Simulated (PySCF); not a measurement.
C₄H₆O₂, singlet, at a GFN2-xTB geometry; TPSS/6-31G in PySCF.

A correct input:

The PySCF input:
```python
from pyscf import gto, scf, dft

mol = gto.M(
    atom='''
C     2.439994   -0.431866    0.124903
C     1.192428   -0.837716   -0.059250
C     0.059999    0.108950    0.026023
O     0.144549    1.288556    0.259653
O    -1.105628   -0.520622   -0.194095
C    -2.270445    0.287744   -0.138128
H     2.644645    0.604275    0.341222
H     3.279588   -1.102963    0.067587
H     0.928086   -1.861042   -0.278193
H    -2.366439    0.746475    0.848347
H    -2.218541    1.079822   -0.888260
H    -3.110570   -0.372716   -0.336454
''',
    basis='6-31g',
    charge=0,
    spin=0,
    verbose=4,
)

mf = dft.RKS(mol)
mf.xc = 'tpss'
mf.kernel()
```

It converges to -306.41878 Eh.

Edit:
```diff
 mf = dft.RKS(mol)
-mf.xc = 'tpss'
+mf.xc = ',tpss'
 mf.kernel()
```

Question: What happens when this is run?

Answer: A comma was put ahead of the name, which keeps the correlation part alone. The run ends without an error, but with the wrong result: -267.66146 Eh against -306.41878 Eh for the correct input (38.76 Eh). Signs: functional in use ,tpss in place of tpss.

Edit:
```diff
 mf = dft.RKS(mol)
-mf.xc = 'tpss'
+mf.xc = 'tpss,'
 mf.kernel()
```

Question: What happens when this is run?

Answer: A comma was put behind the name, which keeps the exchange part alone. The run ends without an error, but with the wrong result: -304.88977 Eh against -306.41878 Eh for the correct input (959.5 kcal/mol). Signs: functional in use tpss, in place of tpss.
